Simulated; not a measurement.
## Nudged elastic band run: BClFH4N

The input (input.yaml):

```yaml
crystal:
  periodic: [false, false, false]
  atoms:
    - { symbol: B, position_ang: [0.023703, -0.114759, 0.163586] }
    - { symbol: H, position_ang: [0.159233, 0.643175, 1.102627] }
    - { symbol: F, position_ang: [1.118735, -0.292403, -0.662198] }
    - { symbol: Cl, position_ang: [-1.587581, 0.177592, -0.762683] }
    - { symbol: "N", position_ang: [-0.241145, -1.632055, 0.836644] }
    - { symbol: H, position_ang: [-0.429235, -2.314413, 0.088232] }
    - { symbol: H, position_ang: [0.578288, -1.954373, 1.370157] }
    - { symbol: H, position_ang: [-1.057498, -1.617863, 1.460935] }
basis:
  gaussian: { orbitals: "6-31G*" }
hamiltonian:
  xc: revpbe
  dispersion: d4
neb:
  order_check: false
  images: 4
  f_tol: 0.05
  max_iterations: 60
  climbing: false
  final_atoms:
    - { symbol: B, position_ang: [0.09792012, -0.74149918, -0.66884129] }
    - { symbol: H, position_ang: [-0.77104755, 0.3569287, 2.98727447] }
    - { symbol: F, position_ang: [1.27836628, -0.13565424, -0.89269321] }
    - { symbol: Cl, position_ang: [-1.3592284, -0.1197054, -1.49877862] }
    - { symbol: "N", position_ang: [9.898e-05, -1.84233512, 0.20045689] }
    - { symbol: H, position_ang: [-0.87401512, -2.32489214, 0.38798004] }
    - { symbol: H, position_ang: [0.81066154, -2.2212911, 0.68459579] }
    - { symbol: H, position_ang: [-0.61825586, -0.07665051, 2.39730592] }
  initial_path:
    images:
      - { positions_ang: [[0.023703, -0.114759, 0.163586], [0.159233, 0.643175, 1.102627], [1.118735, -0.292403, -0.662198], [-1.587581, 0.177592, -0.762683], [-0.241145, -1.632055, 0.836644], [-0.429235, -2.314413, 0.088232], [0.578288, -1.954373, 1.370157], [-1.057498, -1.617863, 1.460935]] }
      - { positions_ang: [[0.01071246, -0.07285899, 0.08914769], [0.09228766, 0.39753512, 1.26837382], [1.12484007, -0.18173601, -0.67054055], [-1.60050315, 0.08689677, -0.838067], [-0.2361344, -1.67381241, 0.74394647], [-0.51240646, -2.38157714, 0.0418179], [0.3684921, -1.96451682, 1.46096475], [-0.68278828, -1.31502953, 1.50165691]] }
      - { positions_ang: [[-0.00227807, -0.03095897, 0.01470939], [0.02534232, 0.15189525, 1.43412064], [1.13094515, -0.07106902, -0.67888311], [-1.6134253, -0.00379846, -0.91345101], [-0.2311238, -1.71556982, 0.65124895], [-0.59557792, -2.44874127, -0.00459619], [0.15869619, -1.97466064, 1.5517725], [-0.30807857, -1.01219606, 1.54237883]] }
      - { positions_ang: [[0.01256535, -0.15630701, -0.15177607], [-0.16071379, 0.09464599, 1.81105014], [1.1628714, -0.03971927, -0.72498215], [-1.56775478, -0.06325794, -1.06067013], [-0.182875, -1.75762584, 0.52401152], [-0.68453394, -2.4508371, 0.05535342], [0.2051709, -2.02804426, 1.41466026], [-0.22023014, -0.70395356, 1.72965301]] }
      - { positions_ang: [[0.05524274, -0.4489031, -0.41030868], [-0.46588067, 0.22578735, 2.39916231], [1.22061884, -0.08768675, -0.80883768], [-1.46349159, -0.09148167, -1.27972438], [-0.09138801, -1.79998048, 0.36223421], [-0.77927453, -2.38786462, 0.22166673], [0.50791622, -2.12466768, 1.04962802], [-0.419243, -0.39030204, 2.06347947]] }
      - { positions_ang: [[0.09792012, -0.74149918, -0.66884129], [-0.77104755, 0.3569287, 2.98727447], [1.27836628, -0.13565424, -0.89269321], [-1.3592284, -0.1197054, -1.49877862], [9.898e-05, -1.84233512, 0.20045689], [-0.87401512, -2.32489214, 0.38798004], [0.81066154, -2.2212911, 0.68459579], [-0.61825586, -0.07665051, 2.39730592]] }
```

Launched with:

```bash
$ dft run input.yaml --threads 1 --pin off --max-ram 2048MiB --backend cpu --events-out ev --progress --plain --runs-dir out
```

Output, in part (warnings, iteration lines, the closing report on the highest movable image, with atoms numbered from 0):

```
NEB end point (image 0): max|allowed force component| = 2.543e-2 eV/Å (the criterion of neb.relax_end_points is 1.000e-2)
NEB end point (image 5): max|allowed force component| = 1.657e-2 eV/Å (the criterion of neb.relax_end_points is 1.000e-2)
NEB iter   1: max|band force component| = 7.243e0 eV/Å  barrier→ = 4.4841 eV  barrier← = 4.5210 eV  Δτ_max = 0.1953 Å  (160 SCF iters)
NEB iter   2: max|band force component| = 4.898e0 eV/Å  barrier→ = 3.0570 eV  barrier← = 3.0940 eV  Δτ_max = 0.1995 Å  (134 SCF iters)
NEB iter   3: max|band force component| = 3.765e0 eV/Å  barrier→ = 2.3957 eV  barrier← = 2.4327 eV  Δτ_max = 0.2000 Å  (127 SCF iters)
NEB iter   4: max|band force component| = 1.848e0 eV/Å  barrier→ = 2.5307 eV  barrier← = 2.5677 eV  Δτ_max = 0.1974 Å  (130 SCF iters)
NEB iter   5: max|band force component| = 1.981e0 eV/Å  barrier→ = 2.2302 eV  barrier← = 2.2672 eV  Δτ_max = 0.0983 Å  (113 SCF iters)
NEB iter   6: max|band force component| = 7.723e-1 eV/Å  barrier→ = 2.0110 eV  barrier← = 2.0479 eV  Δτ_max = 0.1686 Å  (114 SCF iters)
NEB iter   7: max|band force component| = 7.361e-1 eV/Å  barrier→ = 1.8302 eV  barrier← = 1.8672 eV  Δτ_max = 0.0973 Å  (108 SCF iters)
NEB iter   8: max|band force component| = 5.088e-1 eV/Å  barrier→ = 1.7959 eV  barrier← = 1.8329 eV  Δτ_max = 0.0453 Å  (114 SCF iters)
NEB iter   9: max|band force component| = 1.778e-1 eV/Å  barrier→ = 1.8105 eV  barrier← = 1.8475 eV  Δτ_max = 0.0460 Å  (113 SCF iters)
NEB iter  10: max|band force component| = 2.107e-1 eV/Å  barrier→ = 1.8287 eV  barrier← = 1.8656 eV  Δτ_max = 0.0232 Å  (113 SCF iters)
NEB iter  11: max|band force component| = 2.202e-1 eV/Å  barrier→ = 1.8223 eV  barrier← = 1.8593 eV  Δτ_max = 0.0233 Å  (115 SCF iters)
NEB iter  12: max|band force component| = 1.528e-1 eV/Å  barrier→ = 1.8105 eV  barrier← = 1.8474 eV  Δτ_max = 0.0231 Å  (116 SCF iters)
NEB iter  13: max|band force component| = 2.185e-1 eV/Å  barrier→ = 1.7971 eV  barrier← = 1.8340 eV  Δτ_max = 0.0116 Å  (115 SCF iters)
NEB iter  14: max|band force component| = 2.487e-1 eV/Å  barrier→ = 1.7898 eV  barrier← = 1.8267 eV  Δτ_max = 0.0232 Å  (112 SCF iters)
NEB iter  15: max|band force component| = 2.840e-1 eV/Å  barrier→ = 1.7733 eV  barrier← = 1.8103 eV  Δτ_max = 0.0463 Å  (110 SCF iters)
NEB iter  16: max|band force component| = 3.606e-1 eV/Å  barrier→ = 1.7317 eV  barrier← = 1.7686 eV  Δτ_max = 0.0926 Å  (113 SCF iters)
NEB iter  17: max|band force component| = 5.909e-1 eV/Å  barrier→ = 1.6200 eV  barrier← = 1.6570 eV  Δτ_max = 0.0463 Å  (112 SCF iters)
NEB iter  18: max|band force component| = 6.798e-1 eV/Å  barrier→ = 1.5280 eV  barrier← = 1.5650 eV  Δτ_max = 0.0231 Å  (114 SCF iters)
NEB iter  19: max|band force component| = 6.415e-1 eV/Å  barrier→ = 1.4847 eV  barrier← = 1.5217 eV  Δτ_max = 0.0231 Å  (110 SCF iters)
NEB iter  20: max|band force component| = 5.639e-1 eV/Å  barrier→ = 1.4461 eV  barrier← = 1.4830 eV  Δτ_max = 0.0462 Å  (119 SCF iters)
NEB iter  21: max|band force component| = 4.758e-1 eV/Å  barrier→ = 1.3609 eV  barrier← = 1.3979 eV  Δτ_max = 0.0913 Å  (111 SCF iters)
NEB iter  22: max|band force component| = 4.952e-1 eV/Å  barrier→ = 1.1691 eV  barrier← = 1.2061 eV  Δτ_max = 0.0915 Å  (112 SCF iters)
NEB iter  23: max|band force component| = 7.930e-1 eV/Å  barrier→ = 0.9281 eV  barrier← = 0.9651 eV  Δτ_max = 0.0459 Å  (112 SCF iters)
NEB iter  24: max|band force component| = 4.320e-1 eV/Å  barrier→ = 0.8322 eV  barrier← = 0.8691 eV  Δτ_max = 0.0364 Å  (108 SCF iters)
NEB iter  25: max|band force component| = 1.992e-1 eV/Å  barrier→ = 0.8364 eV  barrier← = 0.8734 eV  Δτ_max = 0.0056 Å  (110 SCF iters)
NEB iter  26: max|band force component| = 9.549e-2 eV/Å  barrier→ = 0.8359 eV  barrier← = 0.8729 eV  Δτ_max = 0.0065 Å  (102 SCF iters)
NEB iter  27: max|band force component| = 2.707e-2 eV/Å  barrier→ = 0.8334 eV  barrier← = 0.8704 eV  Δτ_max = 0.0000 Å  (200 SCF iters)
Total energy: -17469.25369789 eV, -641.9832323120 hartree
Atom 0 at    -0.100146    -0.192615     0.085440 Å, force    -0.205743     1.110426     0.773547 eV/Å
Atom 1 at    -0.446204     0.400307     1.200261 Å, force     0.198963     0.328893    -1.195525 eV/Å
Atom 2 at     1.204919     0.033530    -0.279413 Å, force     0.038051    -0.106532    -0.124940 eV/Å
Atom 3 at    -1.374850     0.024399    -1.215672 Å, force    -0.051537    -0.164776    -0.115221 eV/Å
Atom 4 at    -0.160638    -1.716815     0.768495 Å, force    -0.106290     0.428086     0.958854 eV/Å
Atom 5 at    -1.034192    -2.255980     0.691083 Å, force     0.082241     0.154645    -0.031214 eV/Å
Atom 6 at     0.663007    -2.334986     0.724955 Å, force    -0.050735     0.228211    -0.030634 eV/Å
Atom 7 at    -0.187395    -1.062939     1.622152 Å, force     0.095050    -1.978952    -0.234866 eV/Å
Dipole moment:     0.095700    -0.986276     0.702020 e Å
```

It converged. No image climbed, so the highest image needn't sit at the top of the path. A band with more images between the same ends climbed to 1.80 eV, so this one has probably stepped over the top. The orbitals stay closed-shell, which can raise the energy where a bond breaks towards radicals; this wasn't checked here.

Final band (atoms are numbered from 1 in the order of the input):

```csv
image,path coordinate (Å),energy (kJ/mol),B1–H2 (Å),N5–H8 (Å),H2–H8 (Å)
0,0.00,0.0,1.21,1.03,2.59
1,1.03,5.8,1.21,1.03,2.40
2,2.06,80.4,1.31,1.08,1.54
3,3.08,61.6,2.10,1.98,0.78
4,4.11,-0.5,3.08,2.68,0.75
5,5.14,-3.6,3.92,2.89,0.75
```

The run took 5.6 min on 1 thread of Arm Neoverse N1, on a shared host, peak memory 0.13 GiB.
